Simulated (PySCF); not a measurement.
NO, charge -1, triplet, geometry from GFN2-xTB (a state made from the parent by changing its charge; the spin is typed, not shown lowest) (in this run its highest filled SCF level lies above zero, so its values depend strongly on the basis, on diffuse functions most of all); PySCF with B3LYP/aug-cc-pVDZ.

Input for PySCF:
```python
from pyscf import gto, scf, dft

mol = gto.M(
    atom='''
N    -0.000000   -0.000000   -0.690493
O     0.000000    0.000000    0.604181
''',
    basis='aug-cc-pvdz',
    charge=-1,
    spin=2,
    verbose=4,
)

mf = dft.UKS(mol)
mf.xc = 'b3lyp'
mf.conv_tol_grad = 1e-3
mf.kernel()
mf.analyze()
```

Task: Predict the main parts of the log of this PySCF run.

Result: 
```
PySCF version 2.14.0

[INPUT] verbose = 4
[INPUT] num. atoms = 2
[INPUT] num. electrons = 16
[INPUT] charge = -1
[INPUT] spin (= nelec alpha-beta = 2S) = 2
[INPUT] symmetry False subgroup None
[INPUT] Mole.unit = angstrom
[INPUT] Symbol           X                Y                Z      unit          X                Y                Z       unit  Magmom
[INPUT]  1 N      0.000000000000   0.000000000000  -0.690493000000 AA    0.000000000000   0.000000000000  -1.304842660929 Bohr   0.0
[INPUT]  2 O      0.000000000000   0.000000000000   0.604181000000 AA    0.000000000000   0.000000000000   1.141736619666 Bohr   0.0

nuclear repulsion = 22.8891008945263
number of shells = 16
number of NR pGTOs = 70
number of NR cGTOs = 46
basis = aug-cc-pvdz
ecp = {}

******** <class 'pyscf.dft.uks.UKS'> ********
method = UKS
initial guess = minao
damping factor = 0
level_shift factor = 0
DIIS = <class 'pyscf.scf.diis.CDIIS'>
diis_start_cycle = 1
diis_space = 8
diis_damp = 0
SCF conv_tol = 1e-09
SCF conv_tol_grad = 0.001
SCF max_cycles = 50
direct_scf = True
direct_scf_tol = 1e-13
number electrons alpha = 9  beta = 7
XC library pyscf.dft.libxc version 7.1.2
    S. Lehtola, C. Steigemann, M. J. T. Oliveira, and M. A. L. Marques,  SoftwareX 7, 1–5 (2018)
XC functionals = b3lyp
    P. J. Stephens, F. J. Devlin, C. F. Chabalowski, and M. J. Frisch,  J. Phys. Chem. 98, 11623 (1994)
radial grids:
    Treutler-Ahlrichs [JCP 102, 346 (1995); DOI:10.1063/1.469408] (M4) radial grids

becke partition: Becke, JCP 88, 2547 (1988); DOI:10.1063/1.454033
pruning grids: <function nwchem_prune>
grids dens level: 3
symmetrized grids: False
atomic radii adjust function: <function treutler_atomic_radii_adjust>
small_rho_cutoff = 0
tot grids = 27984
init E= -129.839818153465

cycle= 1 E= -129.842792286271  delta_E= -0.00297  |g|= 0.434  |ddm|= 1.21
cycle= 2 E= -129.452777554403  delta_E= 0.39  |g|= 1.07  |ddm|= 1.58
cycle= 3 E= -129.920854514095  delta_E= -0.468  |g|= 0.106  |ddm|= 1.04
cycle= 4 E= -129.924710191612  delta_E= -0.00386  |g|= 0.0591  |ddm|= 0.201
cycle= 5 E= -129.926482380242  delta_E= -0.00177  |g|= 0.0074  |ddm|= 0.0808
cycle= 6 E= -129.926512080717  delta_E= -2.97e-05  |g|= 0.00189  |ddm|= 0.0118
cycle= 7 E= -129.926514679655  delta_E= -2.6e-06  |g|= 0.000201  |ddm|= 0.00443
cycle= 8 E= -129.926514730755  delta_E= -5.11e-08  |g|= 0.000117  |ddm|= 0.000481
cycle= 9 E= -129.926514739388  delta_E= -8.63e-09  |g|= 2.46e-05  |ddm|= 0.000155
cycle= 10 E= -129.926514739924  delta_E= -5.36e-10  |g|= 2.98e-06  |ddm|= 4.98e-05
Extra cycle  E= -129.926514739925  delta_E= -1.25e-12  |g|= 4.3e-06  |ddm|= 6.93e-06
converged SCF energy = -129.926514739925  <S^2> = 2.013405  2S+1 = 3.0089234
**** SCF Summaries ****
Total Energy =                        -129.926514739925324
Nuclear Repulsion Energy =              22.889100894526344
One-electron Energy =                 -227.732731346968563
Two-electron Energy =                   74.917115712516917
Two-electron Coulomb Energy =           90.491522265482558
DFT Exchange-Correlation Energy =      -15.574406552965645
**** MO energy ****
                             alpha | beta                alpha | beta
MO #1   energy= -18.913495427171   | -18.8953248094519  occ= 1 | 1
MO #2   energy= -14.1092071068099  | -14.0820548275296  occ= 1 | 1
MO #3   energy= -0.806895955052474 | -0.763189411358896 occ= 1 | 1
MO #4   energy= -0.38963474473659  | -0.315839910238719 occ= 1 | 1
MO #5   energy= -0.153777771976554 | -0.10497639616652  occ= 1 | 1
MO #6   energy= -0.15377777197655  | -0.0799771418799575 occ= 1 | 1
MO #7   energy= -0.14195925397134  | -0.0799771418799505 occ= 1 | 1
MO #8   energy= 0.073617339956132  | 0.217447071667708  occ= 1 | 0
MO #9   energy= 0.073617339956135  | 0.21744707166771   occ= 1 | 0
MO #10  energy= 0.216864076264682  | 0.217667193856246  occ= 0 | 0
MO #11  energy= 0.255950933357353  | 0.262963254659535  occ= 0 | 0
MO #12  energy= 0.276200079232991  | 0.301586540924446  occ= 0 | 0
MO #13  energy= 0.276200079232994  | 0.301586540924451  occ= 0 | 0
MO #14  energy= 0.338615550470882  | 0.340075832582154  occ= 0 | 0
MO #15  energy= 0.349395941308226  | 0.3646098443336    occ= 0 | 0
MO #16  energy= 0.349395941308231  | 0.364609844333603  occ= 0 | 0
MO #17  energy= 0.494360676018639  | 0.502853348360023  occ= 0 | 0

To work with the spin densities directly, `use mulliken_meta_spin()` only printing them here.

 ** Mulliken spin pop alpha/beta on meta-lowdin orthogonal AOs **
 ** Mulliken Spin Density (per AO)  **
spin_pop of  0 N 1s       -0.00001
spin_pop of  0 N 2s        0.02264
spin_pop of  0 N 3s       -0.00427
spin_pop of  0 N 4s       -0.00176
spin_pop of  0 N 2px       0.66957
spin_pop of  0 N 2py       0.66957
spin_pop of  0 N 2pz      -0.00709
spin_pop of  0 N 3px       0.02353
spin_pop of  0 N 3py       0.02353
spin_pop of  0 N 3pz      -0.00065
spin_pop of  0 N 4px       0.01126
spin_pop of  0 N 4py       0.01126
spin_pop of  0 N 4pz      -0.00022
spin_pop of  0 N 3dxy     -0.00000
spin_pop of  0 N 3dyz      0.00072
spin_pop of  0 N 3dz^2     0.00041
spin_pop of  0 N 3dxz      0.00072
spin_pop of  0 N 3dx2-y2    0.00000
spin_pop of  0 N 4dxy     -0.00000
spin_pop of  0 N 4dyz      0.00325
spin_pop of  0 N 4dz^2     0.00002
spin_pop of  0 N 4dxz      0.00325
spin_pop of  0 N 4dx2-y2    0.00000
spin_pop of  1 O 1s       -0.00000
spin_pop of  1 O 2s        0.00928
spin_pop of  1 O 3s       -0.00126
spin_pop of  1 O 4s       -0.00132
spin_pop of  1 O 2px       0.28919
spin_pop of  1 O 2py       0.28919
spin_pop of  1 O 2pz      -0.01572
spin_pop of  1 O 3px       0.00123
spin_pop of  1 O 3py       0.00123
spin_pop of  1 O 3pz       0.00006
spin_pop of  1 O 4px      -0.00015
spin_pop of  1 O 4py      -0.00015
spin_pop of  1 O 4pz      -0.00021
spin_pop of  1 O 3dxy      0.00000
spin_pop of  1 O 3dyz      0.00031
spin_pop of  1 O 3dz^2     0.00003
spin_pop of  1 O 3dxz      0.00031
spin_pop of  1 O 3dx2-y2    0.00000
spin_pop of  1 O 4dxy      0.00000
spin_pop of  1 O 4dyz      0.00109
spin_pop of  1 O 4dz^2     0.00009
spin_pop of  1 O 4dxz      0.00109
spin_pop of  1 O 4dx2-y2    0.00000
 ** Mulliken Spin Density (per atom)  **
spin density of  0 N =      1.42571
spin density of  1 O =      0.57429
 ** Mulliken pop alpha/beta on meta-lowdin orthogonal AOs **
 ** Mulliken pop       alpha | beta **
In total             9.00000 | 7.00000
 ** Mulliken atomic charges   ( Nelec_alpha | Nelec_beta ) **
charge of  0N =     -0.47993  (     4.45282      3.02711 )
charge of  1O =     -0.52007  (     4.54718      3.97289 )

WARN: System has nonzero charge -1; the dipole moment is origin-dependent.
Location of origin: [0. 0. 0.]

Dipole moment(X, Y, Z, Debye): -0.00000, -0.00000,  0.93573
```
